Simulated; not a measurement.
Input: A basis named .json is the Basis Set Exchange file of that set.

Input:
```yaml
crystal:
  periodic: [false, false, false]
  atoms:
    - {symbol: Rh, position_ang: [0.00000000, 0.00000000, 0.00000000]}
basis:
  gaussian:
    orbitals: def2-TZVPPD.json
    fitting: {mean_field: def2-universal-jkfit, correlation: def2-TZVPPD-RIFIT.json}
total_charge: 1
magnetization: {spin_polarized: true, initial_magnetization: 2}
correlation: {method: mp2, electrons: outside_noble_gas}
scf: {lower_state_search: full}
```

Q: What final total energy does it print?

A: -109.72433 Eh (RI-MP2/def2-TZVPPD). The basis has 56 functions.
